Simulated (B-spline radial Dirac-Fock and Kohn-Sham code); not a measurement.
**Internal conversion coefficients of Ra at 50 keV**

Z = 88 (radium), transition energy 50 keV. These are calculated numbers from a radial finite-basis atomic code; the model is a Dirac-Hartree-Slater potential of the neutral atom with a Latter tail (no hole, which puts coefficients of high multipoles low close above an edge), finite nucleus with surface currents. The K shell is not open to conversion at this energy. Subshells that would emit electrons below 1 keV are left out.

| subshell | electron energy (keV) | E2 | E5 | M1 | M2 | M3 |
| --- | --- | --- | --- | --- | --- | --- |
| L1 | 30.76 | 2.98 | 33500 | 16.2 | 521 | 7570 |
| L2 | 31.52 | 102 | 1.81e+06 | 1.85 | 40.6 | 626 |
| L3 | 34.56 | 91.9 | 1.56e+06 | 0.120 | 219 | 30000 |
| M1 | 45.18 | 0.885 | 20900 | 3.83 | 142 | 2790 |
| M2 | 45.51 | 26.8 | 1.04e+06 | 0.484 | 12.8 | 260 |
| M3 | 46.21 | 25.2 | 688000 | 0.0313 | 62.9 | 9640 |
| M4 | 46.75 | 0.380 | 1.59e+06 | 0.00305 | 1.09 | 137 |
| M5 | 46.90 | 0.263 | 1.49e+06 | 0.00168 | 0.0627 | 182 |
| N1 | 48.79 | 0.253 | 7300 | 1.03 | 39.5 | 828 |
| N2 | 48.94 | 7.14 | 330000 | 0.129 | 3.55 | 76.7 |
| N3 | 49.12 | 6.69 | 204000 | 0.00821 | 16.9 | 2650 |
| N4 | 49.36 | 0.108 | 509000 | 0.000871 | 0.325 | 41.9 |
| N5 | 49.40 | 0.0720 | 470000 | 0.000470 | 0.0181 | 54.8 |
| N6 | 49.70 | 0.00110 | 7260 | 1.01e-05 | 0.000353 | 0.149 |
| N7 | 49.70 | 0.00122 | 9520 | 8.52e-06 | 0.000158 | 0.00729 |
| total |  | 268 | 1.01e+07 | 24.0 | 1080 | 55900 |

Question: For a pure M3 transition, what fraction of decays emits a photon?

Answer: 1/(1 + α) = 1.79e-05 with the total α = 55900; the total includes the outer subshells that are not listed.
